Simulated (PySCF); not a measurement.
Work out the structure from these simulated measurements.

Elements present: C, H and Si. Monoisotopic mass: 104.0478 u.

| Quantity | Value |
| --- | --- |
| XPS | Si2p3/2 106.2, Si2p3/2 106.3, C1s 290.1, C1s 290.6, C1s 290.7, Si1s 1845.9, Si1s 1846.0 eV [ΔSCF SCAN, pcX-2 on the ionised atom, pcseg-1 elsewhere, spin-free X2C, 2p3/2 from a spin–orbit splitting computed afterwards within the 2p shell] |
| Dipole | 1.00 D [PBE0/pcSseg-1] |
| 1H NMR | chemical shifts (computed TMS as zero) by class: 3.94 (2 H), 3.49 (3 H), 1.22 (2 H), 1.07 (3 H), 0.67 (2 H) ppm [GIAO PBE0/pcSseg-1] |
| 13C NMR | chemical shifts (computed TMS as zero) by class: 23.0 (1 C), 20.3 (1 C), 12.4 (1 C) ppm [GIAO PBE0/pcSseg-1] |
| Rotational structure | rotational constants A, B, C: 4.979, 1.286, 1.098 GHz [PBE0-D3(BJ)/def2-SVP] |
| NMR, other nuclei | isotropic shieldings of nuclei other than C and H, by class: 419 (1 Si), 462 (1 Si) ppm [GIAO PBE0/pcSseg-1] |

Electronic properties: PySCF, gas phase, density fitting. Levels stand in brackets. The structure is a single PBE0-D3(BJ)/def2-SVP conformer in the gas phase; no vibrational or solvent corrections. Each NMR value is the plain mean over a class of atoms that symmetry, rotation or inversion makes alike.

Q: Which formula fits the mass and the elements?

A: C3H12Si2 (calculated 104.0478). No other formula that holds each of these elements comes within 0.0003 u with a fitting electron parity and a possible valence count.

Q: What is the compound? Reason from the data.

A: Numbering: `[CH3:1][CH2:2][CH2:3][SiH2:4][SiH3:5]`. Its formula, C3H12Si2, gives 0 degrees of unsaturation, so no ring and no π bond. 3 carbons fall into 3 classes; from least to most shielded: chain CH2 carbon [C2] (23.0 ppm), methyl carbon [C1] (20.3 ppm), sp3 carbon bound to silicon [C3] (12.4 ppm). Hydrogen classes from least to most shielded: 2 H on an SiH2 silicon, Si4 (3.94 ppm), 3 H on an SiH3 silicon, Si5 (3.49 ppm), 2 H on a chain CH2 carbon, C2 (1.22 ppm), 3 H on a methyl carbon, C1 (1.07 ppm), 2 H on an sp3 carbon bound to silicon, C3 (0.67 ppm). The other shieldings belong to: 419 ppm, SiH2 silicon [Si4]; 462 ppm, SiH3 silicon [Si5]. The core levels belong to: Si2p3/2 106.2 eV, SiH2 silicon [Si4]; Si2p3/2 106.3 eV, SiH3 silicon [Si5]; C1s 290.1 eV, sp3 carbon bound to silicon [C3]; C1s 290.6 eV, methyl carbon [C1]; C1s 290.7 eV, chain CH2 carbon [C2]; Si1s 1845.9 eV, SiH2 silicon [Si4]; Si1s 1846.0 eV, SiH3 silicon [Si5]. The optimised geometry has point group C1 and is an asymmetric top. Structure: `CCC[SiH2][SiH3]`. Computed isomers that give other values at the same levels: `CC(C)[SiH2][SiH3]` (13C chemical shifts (computed TMS as zero) by class: 21.2 (2 C), 11.6 (1 C) ppm); `C[C@H]([SiH3])C[SiH3]` (rotational constant A: 5.932 GHz; this holds for the one conformer computed); `C[SiH2]CC[SiH3]` (rotational constant A: 10.499 GHz; this holds for the one conformer computed). The assignments are read from this structure; whether some other isomer fits the data as well wasn't checked.

The values belong to the conformer `[CH3:1][CH2:2][CH2:3][SiH2:4][SiH3:5]`: C1–C2–C3–Si4 180°, C2–C3–Si4–Si5 62°.

Time and hardware: 6 timed runs behind this (inputs of 17 atoms) took 17 to 73 s of wall time each (median 36 s), on one thread of Intel Xeon Platinum 8259CL (where recorded). Among them: PBE0/pcSseg-1 NMR shielding (2 runs), 17 to 24 s each; PBE0-D3(BJ)/def2-SVP geometry optimisation (3 runs), 35 to 73 s each. The times give a sense of scale, and aren't a controlled comparison. Some hosts were shared with other jobs, which can slow a run.
